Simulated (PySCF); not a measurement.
An unknown is described by computed data only.

Formula: C3H2ClNSe.

* UV, strongest line: among the 10 lowest singlet transitions: S10 at 6.86 eV (181 nm, f = 0.202) [TDDFT PBE0/def2-SVPD]
* NMR, other nuclei: isotropic shieldings of nuclei other than C and H, by class: -109 (1 N), 701 (1 Cl), 990 (1 Se) ppm [GIAO B97-2/pcSseg-2]
* 13C NMR: chemical shifts (computed TMS as zero) by class: 169.5 (1 C), 151.7 (1 C), 128.5 (1 C) ppm [GIAO B97-2/pcSseg-2]
* Triplet: lowest triplet excitation (Tamm–Dancoff): 3.40 eV [TDA PBE0/def2-SVPD]
* Dipole: 2.82 D [PBE0/def2-SVPD]
* Polarisability: 79.0 au [PBE0/def2-SVPD]
* 1H NMR: chemical shifts (computed TMS as zero) by class: 9.14 (1 H), 7.28 (1 H) ppm [GIAO B97-2/pcSseg-2]
* UV, first state: lowest singlet excitation: 4.97 eV (249 nm, f = 0.065) [TDDFT PBE0/def2-SVPD]
* Valence photoelectron: vertical ionisation energy: 9.12 eV [ΔSCF PBE0/def2-SVPD]
* Rotational structure: rotational constants A, B, C: 6.657, 1.040, 0.899 GHz [PBE0-D3(BJ)/def2-SVP]

Gas-phase values; electronic properties from PySCF, density fitting. Levels stand in brackets. Geometry: PBE0-D3(BJ)/def2-SVP; no solvent, vibrations or thermal averaging. The calculation is non-relativistic and has no spin–orbit coupling, an omission that weighs most on selenium. NMR values are class means; diastereotopic atoms form classes of their own.

Problem. What is the compound? Reason from the data.

Solution. Numbering: `[Cl:1][c:2]1[cH:3][se:4][cH:5][n:6]1`. 3 carbons fall into 3 classes; from least to most shielded: aromatic CH next to a ring nitrogen [C5] (169.5 ppm), aromatic C–Cl carbon [C2] (151.7 ppm), aromatic CH carbon [C3] (128.5 ppm). Hydrogen classes from least to most shielded: 1 H on an aromatic CH next to a ring nitrogen, C5 (9.14 ppm), 1 H on an aromatic CH carbon, C3 (7.28 ppm). The other shieldings belong to: -109 ppm, pyridine-type nitrogen [N6]; 701 ppm, aryl chlorine [Cl1]; 990 ppm, selenium bonded to 2 C [Se4]. S1 is mainly HOMO→LUMO (weight 0.92); the largest Löwdin shares of the orbital it empties are 0.21 on the aryl chlorine, 0.20 on the selenium bonded to 2 C, 0.19 on the aromatic C–Cl carbon and 0.19 on the aromatic CH carbon, of the orbital it fills 0.25 on the aromatic CH next to a ring nitrogen, 0.24 on the selenium bonded to 2 C, 0.18 on the aromatic CH carbon and 0.15 on the pyridine-type nitrogen. The optimised geometry has point group Cs and is an asymmetric top. Structure: `ClC1=C[Se]C=N1`. Computed isomers that give other values at the same levels: `Clc1cn[se]c1` (13C chemical shifts (computed TMS as zero) by class: 166.6 (1 C), 158.9 (1 C), 132.8 (1 C) ppm); `Clc1cc[se]n1` (rotational constant A: 6.285 GHz; this holds for the one conformer computed); `Clc1cnc[se]1` (rotational constant A: 3.368 GHz; this holds for the one conformer computed). The assignments are read from this structure; whether some other isomer fits the data as well wasn't checked. NMR values of atoms bound to Se lack the spin–orbit term that these neighbours bring.

Wall-clock times with 8 atoms in the input: PBE0-D3(BJ)/def2-SVP geometry optimisation (3 runs), 30 to 35 s each; B97-2/pcSseg-2 NMR shielding (2 runs), 28 to 40 s each; TDDFT PBE0/def2-SVPD, 2.2 min. They ran on one thread (processor not recorded). Each time covers all that its run computed.
